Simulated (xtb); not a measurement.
F6Pt, triplet, at a GFN2-xTB geometry (such geometries of metal compounds can be far from the true shape); GFN2-xTB (xtb 6.7.1).

This input is right and runs as meant.

Here is a job for xtb.
```
$ xtb mol.xyz --gfn 2 --chrg 0 --uhf 2 --json

# file mol.xyz
7

Pt     0.00000000    -0.00000000    -0.00000000
F     -0.77525768     1.68750258    -0.26895888
F      1.51441387     0.81531248     0.75022963
F      0.79155193     0.09289196    -1.69877748
F     -0.79155193    -0.09289196     1.69877748
F     -1.51441387    -0.81531248    -0.75022963
F      0.77525768    -1.68750258     0.26895888
```

It converges to -32.84490 Eh.

Edit:
```diff
-$ xtb mol.xyz --gfn 2 --chrg 0 --uhf 2 --json
+$ xtb mol.xyz --gfn 2 --chrg 1 --uhf 2 --json
```

### Question
What happens when this is run?

### Answer
The charge was typed as 1. The run ends without an error, but with the wrong result: -32.18635 Eh against -32.84490 Eh for the correct input (413.2 kcal/mol). Signs: gap 0.00 eV in place of 4.38 eV; gradient norm 0.010 Eh/bohr in place of 0.000 Eh/bohr.

Edit:
```diff
-F      0.79155193     0.09289196    -1.69877748
+Ff     0.79155193    0.09289196   -1.69877748
```

### Question
What does the program do after this edit?

### Answer
The element symbol of atom 4 was typed as Ff. The program stops before any SCF cycle: `-1- Error: Cannot map symbol to atomic number`.

Edit:
```diff
-F      1.51441387     0.81531248     0.75022963
+F     0.68148624    0.36689062    0.33760333
```

### Question
What happens when this is run?

### Answer
Atom 3 was placed far too close to atom 1. The run ends without an error, but with the wrong result: -24.84013 Eh against -32.84490 Eh for the correct input (8.00 Eh). Signs: gap 0.00 eV in place of 4.38 eV; gradient norm 41.778 Eh/bohr in place of 0.000 Eh/bohr.

Edit:
```diff
-F      0.79155193     0.09289196    -1.69877748
+F     0,79155193    0.09289196   -1.69877748
```

### Question
What happens when this is run?

### Answer
A coordinate of atom 4 has a decimal comma. The run ends without an error, but with the wrong result: -32.80467 Eh against -32.84490 Eh for the correct input (25.24 kcal/mol). Signs: gap 4.09 eV in place of 4.38 eV; gradient norm 0.112 Eh/bohr in place of 0.000 Eh/bohr.
